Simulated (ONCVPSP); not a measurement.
# Cm ONCV: all-electron and pseudo phase curves

ONCVPSP 4.0.1 input, shortened (lines: element, Z, core and valence counts, functional; n l f; lmax; l rc ep ncon nbas qcut; lloc lpopt rc5 dvloc0; l nproj debl; icmod fcfact rcfact), Wu-Cohen, scalar-relativistic:

```
  Cm 96.00   13    5  -118130      upf
    1    0    2.00
    2    0    2.00
    2    1    6.00
    3    0    2.00
    3    1    6.00
    3    2   10.00
    4    0    2.00
    4    1    6.00
    4    2   10.00
    4    3   14.00
    5    0    2.00
    5    1    6.00
    5    2   10.00
    5    3    7.00
    6    0    2.00
    6    1    6.00
    6    2    1.00
    7    0    2.00
    3
    0    1.85    0.00    4    9    6.00
    1    2.25    0.00    4    8    7.40
    2    3.10    0.00    4    9    5.20
    3    1.25    0.00    4    8   13.80
    4    5    0.90    6.00
    0    2    2.90
    1    2    1.10
    2    2    2.40
    3    2    1.00
    2    0.25    0.85
```

The phase is arctan(r·R′/R) of the radial function R(r), unwrapped; energies in Ha, scanned from -4 to 5 Ha. A pole is an energy at which the radial function vanishes at the test radius. The pseudo phase is shifted by a multiple of π to meet the all-electron one at the reference energy, and phase errors are pseudo minus all-electron; the curves can meet again beyond the range given. Levels narrower than the energy grid can be missing from the lists of poles.

Question: For each channel, where are the poles, and over which energies does the pseudopotential scatter like the atom?

Answer:

```json
{"channel": "s", "radius (bohr)": "1.88", "reference energy (Ha)": "-0.17", "poles, all-electron": "-1.34", "poles, pseudo": "-1.34", "unbroken range about the reference energy with phases within 0.05 rad": "the whole range", "phase error 1 Ha above the reference energy (rad)": "-0.000"}
{"channel": "p", "radius (bohr)": "2.29", "reference energy (Ha)": "-0.95", "poles, all-electron": "-0.45", "poles, pseudo": "-0.45, 4.89", "unbroken range about the reference energy with phases within 0.05 rad": "the whole range", "phase error 1 Ha above the reference energy (rad)": "+0.000"}
{"channel": "d", "radius (bohr)": "3.14", "reference energy (Ha)": "-0.07", "poles, all-electron": "0.30, 2.89", "poles, pseudo": "0.30, 1.25, 2.89", "unbroken range about the reference energy with phases within 0.05 rad": "below 1.1", "phase error 1 Ha above the reference energy (rad)": "-0.013"}
{"channel": "f", "radius (bohr)": "1.27", "reference energy (Ha)": "-0.25", "poles, all-electron": "2.03", "poles, pseudo": "2.03", "unbroken range about the reference energy with phases within 0.05 rad": "the whole range", "phase error 1 Ha above the reference energy (rad)": "+0.000"}
```

Note: ghosts flagged at negative energy: s at -463.5 eV, p at -159.2 eV; GHOST(+) flagged for d at 33.8 eV. A true bound ghost makes a file unfit for plane-wave use.

Phases in the p channel:

| E (Ha) | all-electron | pseudo |
| --- | --- | --- |
| -3.98 | 1.357 | 1.357 |
| -3.50 | 1.331 | 1.331 |
| -3.02 | 1.294 | 1.294 |
| -2.54 | 1.233 | 1.233 |
| -2.06 | 1.103 | 1.103 |
| -1.58 | 0.629 | 0.629 |
| -1.10 | -1.046 | -1.046 |
| -0.62 | -1.506 | -1.506 |
| -0.14 | -1.660 | -1.660 |
| 0.34 | -1.778 | -1.778 |
| 0.82 | -1.938 | -1.938 |
| 1.30 | -2.318 | -2.319 |
| 1.78 | -3.464 | -3.470 |
| 2.26 | -4.222 | -4.225 |
| 2.74 | -4.451 | -4.454 |
| 3.22 | -4.555 | -4.558 |
| 3.70 | -4.616 | -4.619 |
| 4.18 | -4.658 | -4.662 |
| 4.66 | -4.691 | -4.697 |

Time and hardware: the ONCVPSP run behind this took 5.2 s on one thread (processor not recorded).
